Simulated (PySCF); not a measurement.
Ranking problems on computed properties.

All species are isolated and taken at one optimised geometry, non-relativistic unless stated; the electronic structure was computed with PySCF and density fitting.

Dipoles, sizes and rotational constants follow the conformer. The torsions of the flexible species, by atom-mapped SMILES:
- `[CH3:1][CH2:2][CH2:3][CH2:4][C:5](=[O:6])[OH:7]`: C1–C2–C3–C4 179°, C2–C3–C4–C5 -178°, C3–C4–C5–O6 4°, H–O7–C5–C4 -179°
- `[CH3:1][CH2:2][O:3][C@@H:4]([CH3:5])[CH:6]([F:7])[F:8]`: C1–C2–O3–C4 -169°, C2–O3–C4–C5 163°, O3–C4–C6–F7 78°
- `[CH3:1][O:2][c:3]1[cH:4][cH:5][cH:6][c:7]([C:8](=[O:9])[Cl:10])[cH:11]1`: C1–O2–C3–C4 0°, C6–C7–C8–O9 0°
- `[CH3:1][c:2]1[n:3][n:4][cH:5][n:6]1[C:7]([CH3:8])([CH3:9])[CH3:10]`: C5–N6–C7–C8 105°
- `[CH3:1][CH2:2][C@H:3]([CH3:4])[CH2:5][C:6](=[O:7])[Cl:8]`: C1–C2–C3–C4 -68°, C2–C3–C5–C6 -72°, C3–C5–C6–O7 -11°
- `[CH2:1]=[C:2]([CH2:3][C:4]1=[CH:5][CH2:6]1)[O:7][CH3:8]`: C1–C2–C3–C4 97°, C2–C3–C4–C5 0°, C1–C2–O7–C8 -4°
- `[CH2:1]=[CH:2][C:3]([CH3:4])([CH:5]=[CH2:6])[CH:7]=[O:8]`: C1–C2–C3–C4 -159°, C2–C3–C5–C6 142°, C2–C3–C7–O8 104°
- `[CH2:1]=[C:2]([CH:3]=[O:4])[SiH2:5][c:6]1[cH:7][cH:8][cH:9][o:10]1`: C1–C2–C3–O4 180°, C1–C2–Si5–C6 0°, C2–Si5–C6–C7 126°

The conformers of `ClC1CCCC1` aren't listed.

Question: Rank by HOMO–LUMO gap, highest first (PBE0/pcSseg-1 at GFN2-xTB geometries).
A. `ClC1CCCC1`
B. `CCCCC(=O)O`
C. `COc1cccc(C(=O)Cl)c1`
D. `CCO[C@@H](C)C(F)F`

Answer: D (9.32 eV), A (9.11 eV), B (8.45 eV), C (4.94 eV).

Q: Give the two extremes of that set in kcal/mol.

A: `COc1cccc(C(=O)Cl)c1`: 114 kcal/mol; `CCO[C@@H](C)C(F)F`: 215 kcal/mol.

Question: Rank by HOMO energy, highest first (PBE0/pcSseg-1 at GFN2-xTB geometries).
A. `Cc1nncn1C(C)(C)C`
B. `CC[C@H](C)CC(=O)Cl`
C. `COc1cccc(C(=O)Cl)c1`
D. `CCO[C@@H](C)C(F)F`

Answer: A (-6.89 eV), C (-7.06 eV), D (-7.71 eV), B (-8.51 eV).

Question: Rank by dipole moment, lowest first (PBE0/pcSseg-1 at GFN2-xTB geometries).
A. `C=CC(C)(C=C)C=O`
B. `O=CC([SiH2]c1occc1)=C`
C. `C=C(CC1=CC1)OC`
D. `CC[C@H](C)CC(=O)Cl`
E. `COC1=CC(C(=O)Cl)=CC=C1`
F. `C#CC=C=C`
G. `Cc1nncn1C(C)(C)C`

Answer: F (0.77 D), C (1.49 D), A (2.60 D), D (3.00 D), B (3.52 D), E (5.56 D), G (6.55 D).

Question: Rank by smallest rotational constant, highest first (GFN2-xTB).
A. `C1C=C1CC(=C)OC`
B. `C#CC=C=C`
C. `COc1cccc(C(=O)Cl)c1`
D. `[O-]c1cc(Cl)co1`
E. `C=C(C=O)[SiH2]c1ccco1`
F. `CC[C@H](C)CC(=O)Cl`
G. `C(O[C@@H](C)C(F)F)C`
H. `C=CC(C)(C=C)C=O`

Answer: B (2.464 GHz), H (1.532 GHz), D (1.132 GHz), A (1.067 GHz), G (0.944 GHz), F (0.713 GHz), E (0.548 GHz), C (0.440 GHz).

Time and hardware: 11 timed runs behind this (PBE0/pcSseg-1 NMR shielding; inputs of 9 to 23 atoms) took 7 to 69 s of wall time each (median 30 s), on one thread of various Arm Neoverse and Intel Xeon processors (where recorded). Some hosts were shared with other jobs.
